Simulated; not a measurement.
Reactions of CH5FSiZn, SMILES `C[SiH](F)[ZnH]`.

Isolated molecules relaxed with PBE0-D4/def2-TZVP; ΔE leaves out vibrations. CCSD(T)/CBS is the MP2 limit (def2-TZVPP, def2-QZVPP) plus CCSD(T) − MP2 in def2-TZVPP, frozen cores. This one scheme is used for every species. Functionals use def2-TZVPP. Scalar relativity is left out up to krypton. Each species was taken in one conformer, which may not be the lowest.

```csv
reaction,ωB97X-V (kJ/mol),CCSD(T)/CBS(def2) (kJ/mol)
`C[SiH](F)[ZnH]` + `O[SiH](O)S` → `C[SiH](F)S[SiH](O)O` + `[ZnH2]`,-81,-80
`C[SiH](F)[ZnH]` + `[BH2][Zn][SiH3]` → `[BH2][Zn][SiH2][ZnH]` + `C[SiH2]F`,-28,-34
`C[SiH](F)[ZnH]` + `BS` → `B[S][ZnH]` + `C[SiH2]F`,-88,-95
`C[SiH](F)[ZnH]` + `NCF` → `FC[NH][ZnH]` + `C[SiH2]F`,-17,-21
```

Largest T1 diagnostic: 0.017, for `B[S][ZnH]`.

Wall-clock times of runs on species here: PBE0-D4/def2-TZVP vibrational analysis (8 runs), 8 s to 1.9 min each. They ran on 2 threads of various AMD EPYC and Arm Neoverse processors (where recorded), plus one NVIDIA H100 GPU for one of the runs. Some shared hosts and GPUs; development build.
